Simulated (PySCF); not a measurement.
**`P[Si@H]1C[C@@H](Br)C1`, C3H8BrPSi: coupling constants with relativity**

Geometry:
| atom | x (Å) | y (Å) | z (Å) |
| --- | --- | --- | --- |
| P1 | 2.662 | -0.392 | 0.980 |
| Si2 | 0.925 | 0.050 | -0.393 |
| C3 | -0.485 | -1.225 | -0.480 |
| C4 | -1.415 | -0.011 | -0.567 |
| Br5 | -3.224 | -0.286 | 0.152 |
| C6 | -0.593 | 1.076 | 0.134 |
| H7 | 3.080 | 0.974 | 1.041 |
| H8 | 1.863 | -0.300 | 2.162 |
| H9 | 1.473 | 0.435 | -1.730 |
| H10 | -0.587 | -1.980 | -1.270 |
| H11 | -0.584 | -1.716 | 0.503 |
| H12 | -1.592 | 0.260 | -1.617 |
| H13 | -0.777 | 2.110 | -0.186 |
| H14 | -0.713 | 1.008 | 1.227 |

Calculated values (PySCF 2.14.0): indirect couplings, PBE0/pcJ-1 (dyall-v2z on Br, pcJ-1 with s functions decontracted on Si, pcJ-1 with s functions decontracted on P), isolated molecule, finite nuclei, structure from PBE0-D3(BJ)/def2-SVP.

Non-relativistic values:
```json
{"coupling": "1J(79Br,13C)", "atoms": "Br5 – C4", "J (Hz)": "-96.6"}
{"coupling": "2J(79Br,13C)", "atoms": "Br5 – C3/C6", "J (Hz)": "4.2"}
{"coupling": "2J(79Br,1H)", "atoms": "Br5 – H12", "J (Hz)": "26.3"}
{"coupling": "3J(79Br,29Si)", "atoms": "Br5 – Si2", "J (Hz)": "-18.9"}
{"coupling": "3J(79Br,1H)", "atoms": "Br5 – H11/H14", "J (Hz)": "10.6"}
{"coupling": "4J(79Br,31P)", "atoms": "Br5 – P1", "J (Hz)": "-8.9"}
{"coupling": "4J(79Br,1H)", "atoms": "Br5 – H9", "J (Hz)": "4.9"}
```

Question: What do two-component X2C with spin–orbit coupling give?

Answer: 
```json
{"coupling": "1J(79Br,13C)", "atoms": "Br5 – C4", "with spin–orbit (Hz)": "-98.8"}
{"coupling": "2J(79Br,13C)", "atoms": "Br5 – C3/C6", "with spin–orbit (Hz)": "3.4"}
{"coupling": "2J(79Br,1H)", "atoms": "Br5 – H12", "with spin–orbit (Hz)": "27.7"}
{"coupling": "3J(79Br,29Si)", "atoms": "Br5 – Si2", "with spin–orbit (Hz)": "-20.4"}
{"coupling": "3J(79Br,1H)", "atoms": "Br5 – H11/H14", "with spin–orbit (Hz)": "11.5"}
{"coupling": "4J(79Br,31P)", "atoms": "Br5 – P1", "with spin–orbit (Hz)": "-9.0"}
{"coupling": "4J(79Br,1H)", "atoms": "Br5 – H9", "with spin–orbit (Hz)": "5.3"}
```

The largest listed coupling, 1J(79Br,13C), ends at 1.02 times its non-relativistic value. Couplings to P, Si carry a basis uncertainty of about 7 % in this double-zeta set. Equivalent partners are averaged, as under fast rotation. Couplings to strongly quadrupolar nuclei (79Br) are seldom resolved in solution.

Of two timed runs behind this (inputs of 14 atoms), the shorter needed 4.4 min of wall time and the longer 5.8 min, on one thread of Intel Xeon Platinum 8259CL. The hosts were shared with other jobs.
